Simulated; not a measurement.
Values are calculated unless marked as measured or tabulated.
Problem. Isoelectronic series with 2 electrons, all held in the configuration [He], which need not be the ground one along the series. Level of theory: scalar-relativistic Kohn-Sham, PBE, spin-unpolarised, spherical densities, point nucleus (a radial shooting solver on a logarithmic mesh with Libxc functionals). Total energies (hartree) and mean radii <r> (bohr):

ion,E (hartree),1s
Ba54+,-3241.3932,0.02543
Pr57+,-3619.1864,0.02395
Sm60+,-4021.4157,0.02261
Tb63+,-4448.9748,0.02139
Er66+,-4902.8626,0.02026
Lu69+,-5384.1974,0.01922
W72+,-5894.2358,0.01825
Ir75+,-6434.3945,0.01735
Hg78+,-7006.2778,0.01650
Bi81+,-7611.7107,0.01571
Ac87+,-8931.8965,0.01425
U90+,-9651.8455,0.01357
Am93+,-10415.8948,0.01293
Cf96+,-11227.9039,0.01231
Md99+,-12092.4869,0.01171
Rf102+,-13015.2336,0.01113
Bh105+,-14003.0242,0.01057
Ds108+,-15064.4883,0.01003

Estimate the row of Rn84+.

Solution. E (hartree) -8252.7818; 1s 0.01496.

Timing: 19 timed runs behind this took 0.02 to 2.7 s of wall time each (median 0.02 s), on one thread of Arm Neoverse V2. The hosts were shared with other jobs, which can slow a run.
